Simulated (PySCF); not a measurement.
# Two-component Hartree-Fock for Rn⁴⁵⁺ (radon, charge +45)

Start: [Kr] 4d5; 4d3/2 filled at m_j = -3/2, -1/2, +1/2, +3/2; 4d5/2 filled at m_j = +5/2. Calculated with PySCF 2.14 in an even-tempered Gaussian basis (16 s from 6 bohr⁻², ratio 2.8; 14 p from 7.8 bohr⁻², ratio 2.8; 9 d from 7.8 bohr⁻², ratio 2.8; 3 f from 31 bohr⁻², ratio 3): generalised Hartree-Fock with the X2C-1e Hamiltonian and a Gaussian nucleus; one run each with spin-orbit coupling (SO) switched off, then screened by Boettger's factors.

| spinor shell | electrons | ε, spin-free (eV) | ε, screened SO (eV) | weight of nominal j (screened SO) | rms radius, screened SO (bohr) |
| --- | --- | --- | --- | --- | --- |
| 1s1/2 | 2 | -101138.8 | -101083.9 | 1.000 | 0.0169 |
| 2s1/2 | 2 | -20348.3 | -20329.2 | 1.000 | 0.0683 |
| 2p1/2 | 2 | -17613.5 | -19620.5 | 1.000 | 0.0575 |
| 2p3/2 | 4 | -17613.5 | -16859.1 | 1.000 | 0.0663 |
| 3s1/2 | 2 | -6641.0 | -6633.5 | 1.000 | 0.173 |
| 3p1/2 | 2 | -5849.9 | -6316.8 | 1.000 | 0.164 |
| 3p3/2 | 4 | -5849.9 | -5667.4 | 1.000 | 0.181 |
| 3d3/2 | 4 | -5090.4 | -5171.9 | 1.000 | 0.157 |
| 4s1/2 | 2 | -2960.1 | -2957.0 | 1.000 | 0.359 |
| 4p1/2 | 2 | -2666.2 | -2825.4 | 1.000 | 0.357 |
| 4p3/2 | 4 | -2666.2 | -2602.0 | 1.000 | 0.388 |
| 4d3/2 | 4 | -2387.5 | -2403.2 | 0.996 | 0.369 |
| 4d5/2 | 1 | -2387.5 | -2359.3 | 1.000 | 0.377 |

Question: Where does 3d5/2 lie, and what is the 3d spin-orbit splitting (screened SO)?

Answer: At -5029.0 eV, 142.86 eV above 3d3/2.

```
   quantity     spin-free   screened SO
E (hartree)  -22177.79519  -22232.97609
        M_J           5/2           5/2
       ⟨J²⟩         8.750         8.753
       ⟨L²⟩         0.000         6.708
       ⟨S²⟩         8.750         2.823
```

Each row is a mean over spinors that exchange with the open shell spreads, by up to 19.367 eV (4p3/2).

Breit and QED terms are absent; they matter most for the inner s and p1/2 levels.

Densities and radii are taken from the X2C orbitals without a picture-change correction, which distorts them close to the nucleus.

Without spin-orbit coupling the j labels of p, d and f shells carry no meaning; the spin-free column gives the mean over the occupied spinors of each nl shell.

Run times: of two timed runs behind this, the shorter took 7.7 s of wall time and the longer 25 s, on one thread of Arm Neoverse V1. The hosts were shared with other jobs. Work shared with other runs, such as the integrals, isn't counted.
